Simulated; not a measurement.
A set of 12 reactions (ligand exchange), with CCSD(T)/CBS values in kJ/mol:

```tsv
reaction	ΔE
`[OH][Al]([F])[Cl]` + H₂S → `[OH][Al]([SH])[Cl]` + H–F	63.6
`N[Si](O)(Cl)Cl` + `O[SiH3]` → `O[Si](Cl)(Cl)O[SiH3]` + NH₃	-63.6
`[SiH3]B1CN1` + `C[SiH2]N` → `C[SiH2]N[SiH3]` + `B1CN1`	-57.9
`CS[SiH2][SeH]` + NH₃ → `N[SiH2][SeH]` + CH₃SH	10.0
`COB(C)O` + H–F → `COB(O)F` + CH₄	-135.2
`[Cl][Ge]([Cl])([Cl])[SeH]` + H₂S → `[SH][Ge]([Cl])([Cl])[Cl]` + H₂Se	12.8
`CN[SiH2]N` + H–F → `CN[SiH2]F` + NH₃	-95.3
`O[Si@@H]1[SiH2][Si@H]1[SiH3]` + `CC(=N)Cl` → `C/C(Cl)=N\[SiH3]` + `O[SiH]1[SiH2][SiH2]1`	-6.9
`[OH][Al]([OH])[Cl]` + CH₃OH → `C[O][Al]([OH])[Cl]` + H₂O	0.9
`O/C(Cl)=[CH]/[GaH2]` + `PS` → `S[PH][GaH2]` + `C=C(O)Cl`	-43.2
`CB(S)CF` + `O[SiH3]` → `CB(S)O[SiH3]` + `CF`	-120.5
`COB(O)O[SiH3]` + H₂S → `COB(O)S` + `O[SiH3]`	54.8
```

Isolated molecules relaxed with PBE0-D4/def2-TZVP; ΔE leaves out vibrations. CCSD(T)/CBS adds triple-zeta CCSD(T) − MP2 to the extrapolated MP2 energy (def2 sets, frozen cores). This one scheme is used for every species. Double bonds are as drawn, so ΔE can hold a change between cis and trans. Functionals use def2-TZVPP. B3LYP here is the variant with VWN-RPA as its local correlation; programs differ in this. For Ga, Ge, Se outer-core shells are correlated without core-valence functions, which leaves a few kJ/mol of doubt a bond. Scalar relativity is left out up to krypton. One conformer a species, not always the lowest. Close contacts that the SMILES don't draw, and that count in the energies: Ga···S 2.53 Å in `S[PH][GaH2]`.

Question: Give the mean, mean absolute and largest difference (level minus CCSD(T)/CBS, kJ/mol) for: PBE-D4, r2SCAN-D4, B3LYP-D4, ωB97M-V, r2SCAN, PBE0, B3LYP, MP2/def2-TZVPP, CCSD/def2-TZVPP, HF/def2-QZVPP, MP2/def2-QZVPP, SCS-MP2/def2-QZVPP, HF/CBS(def2), MP2/CBS(def2). (Best estimate.)

Answer: The calculation gave: 
| level | mean | mean absolute | largest |
| --- | --- | --- | --- |
| PBE-D4 | 2.8 | 7.1 | 15.9 |
| r2SCAN-D4 | -0.3 | 3.5 | -10.4 |
| B3LYP-D4 | -1.2 | 3.4 | -10.0 |
| ωB97M-V | -0.8 | 3.2 | -6.3 |
| r2SCAN | -0.3 | 4.1 | -11.6 |
| PBE0 | 1.5 | 5.2 | 12.2 |
| B3LYP | -1.0 | 6.5 | -16.0 |
| MP2/def2-TZVPP | -1.1 | 2.1 | -5.8 |
| CCSD/def2-TZVPP | -0.5 | 3.4 | -7.5 |
| HF/def2-QZVPP | -5.5 | 16.2 | -31.5 |
| MP2/def2-QZVPP | -1.1 | 2.4 | -6.8 |
| SCS-MP2/def2-QZVPP | -1.7 | 4.0 | -9.8 |
| HF/CBS(def2) | -5.6 | 16.4 | -31.5 |
| MP2/CBS(def2) | -0.9 | 3.0 | -6.5 |

The largest T1 diagnostic in the set is 0.015, for `O[Si@@H]1[SiH2][Si@H]1[SiH3]` (customary mark 0.02).

CCSD(T)/CBS is a level of theory with its own doubt, and the functionals carry their triple-zeta basis error, so these figures describe this set and don't rank the functionals.

Wall times of runs on species here (2 to 13 atoms): PBE-D4/def2-TZVPP single point (40 runs), 0.2 to 6.5 s each on 2 to 4 threads, plus one NVIDIA H100 GPU for 2 of the runs; B3LYP-D4/def2-TZVPP single point (40 runs), 0.25 to 9.6 s each on 2 to 4 threads, plus one NVIDIA H100 GPU for 2 of the runs; B97M-V/def2-TZVPP single point (33 runs), 0.45 to 16 s each on 2 to 4 threads; CCSD(T)/def2-QZVPP single point (15 runs), 0.75 s to 8.6 min each on 2 to 4 threads, plus one NVIDIA H100 GPU for 4 of the runs; PBE0-D4/def2-TZVP relaxation (40 runs), 0.6 s to 1.9 min each on 2 to 4 threads, plus one NVIDIA H100 GPU for 4 of the runs; PBE0-D4/def2-TZVP vibrational analysis (33 runs), 0.8 s to 3.5 min each on 2 to 4 threads. They ran on various AMD EPYC, Arm Neoverse and Intel Xeon processors (where recorded). Some hosts and some GPUs were shared with other jobs. The program was a development build.
